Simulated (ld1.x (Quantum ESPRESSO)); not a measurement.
## Logarithmic derivatives: einsteinium, PAW

ld1.x (Quantum ESPRESSO) 7.5 input, shortened:

```
&input
   title='Es', zed=99., rel=1, dft='PBESOL', iswitch=3,
   config='[Rn] 5f11 6d0 7s1 7p0'
 /
 &inputp
   pseudotype=3, lpaw=.true., tm=.true., lloc=-1, rcloc=3.20,
   nlcc=.true., new_core_ps=.true.,
   which_augfun='BESSEL', rmatch_augfun=1.35
 /
8
6S  1  0   2.00   0.00  2.00  2.20  0.0
7S  2  0   1.00   0.00  2.00  2.20  0.0
6P  2  1   6.00   0.00  2.10  2.25  0.0
7P  3  1   0.00   0.00  2.10  2.25  0.0
6D  3  2   0.00   0.00  3.00  3.35  0.0
6D  3  2   0.00   1.50  3.00  3.35  0.0
5F  4  3  11.00   0.00  1.25  1.55  0.0
5F  4  3   0.00   0.90  1.25  1.55  0.0
 &test
   configts(1)='5f11 6s2 6p6 6d0 7s1 7p0'
 /
```

The phase is arctan(r·u′/u) with u = r·R(r), unwrapped; energies in Ry, scanned from -7 to 5 Ry. A pole is an energy at which the radial function vanishes at the test radius. The pseudo phase is shifted by a multiple of π to meet the all-electron one at the reference energy, and phase errors are pseudo minus all-electron; the curves can meet again beyond the range given. Levels narrower than the energy grid can be missing from the lists of poles.

Q: For each channel, where are the poles, and over which energies does the pseudopotential scatter like the atom?

A:

```
channel  radius (bohr)  reference energy (Ry)  poles, all-electron      poles, pseudo  unbroken range about the reference energy with phases within 0.05 rad  phase error 1 Ry above the reference energy (rad)
      s           3.66                  -0.69    -4.77, 0.20, 4.90  -4.77, 0.20, 4.69                                                              below 2.0                                             -0.000
      p           3.66                  -0.37          -2.27, 1.43        -2.27, 1.44                                                              below 3.7                                             +0.000
      d           3.66                  -0.47          -0.08, 3.36        -0.07, 3.64                                                              below 4.4                                             +0.006
      f           3.66                  -0.83          -0.81, 2.03        -0.81, 2.03                                                              below 3.4                                             +0.000
```

Phases in the s channel:

```json
{"E (Ry)": "-7.00", "all-electron": "1.460", "pseudo": "1.460"}
{"E (Ry)": "-6.48", "all-electron": "1.454", "pseudo": "1.454"}
{"E (Ry)": "-5.96", "all-electron": "1.448", "pseudo": "1.448"}
{"E (Ry)": "-5.44", "all-electron": "1.441", "pseudo": "1.441"}
{"E (Ry)": "-4.92", "all-electron": "1.430", "pseudo": "1.430"}
{"E (Ry)": "-4.40", "all-electron": "-1.717", "pseudo": "-1.717"}
{"E (Ry)": "-3.88", "all-electron": "-1.731", "pseudo": "-1.731"}
{"E (Ry)": "-3.36", "all-electron": "-1.748", "pseudo": "-1.748"}
{"E (Ry)": "-2.84", "all-electron": "-1.773", "pseudo": "-1.773"}
{"E (Ry)": "-2.32", "all-electron": "-1.811", "pseudo": "-1.811"}
{"E (Ry)": "-1.80", "all-electron": "-1.883", "pseudo": "-1.883"}
{"E (Ry)": "-1.28", "all-electron": "-2.087", "pseudo": "-2.087"}
{"E (Ry)": "-0.76", "all-electron": "-3.545", "pseudo": "-3.544"}
{"E (Ry)": "-0.24", "all-electron": "-4.555", "pseudo": "-4.555"}
{"E (Ry)": "0.28", "all-electron": "-4.729", "pseudo": "-4.730"}
{"E (Ry)": "0.80", "all-electron": "-4.826", "pseudo": "-4.827"}
{"E (Ry)": "1.32", "all-electron": "-4.938", "pseudo": "-4.941"}
{"E (Ry)": "1.84", "all-electron": "-5.202", "pseudo": "-5.219"}
{"E (Ry)": "2.36", "all-electron": "-6.636", "pseudo": "-6.744"}
{"E (Ry)": "2.88", "all-electron": "-7.528", "pseudo": "-7.553"}
{"E (Ry)": "3.40", "all-electron": "-7.704", "pseudo": "-7.718"}
{"E (Ry)": "3.92", "all-electron": "-7.779", "pseudo": "-7.790"}
{"E (Ry)": "4.44", "all-electron": "-7.824", "pseudo": "-7.835"}
{"E (Ry)": "4.96", "all-electron": "-7.857", "pseudo": "-7.873"}
```

Cost: the run behind this took 2.6 s of wall time on one thread (processor not recorded).
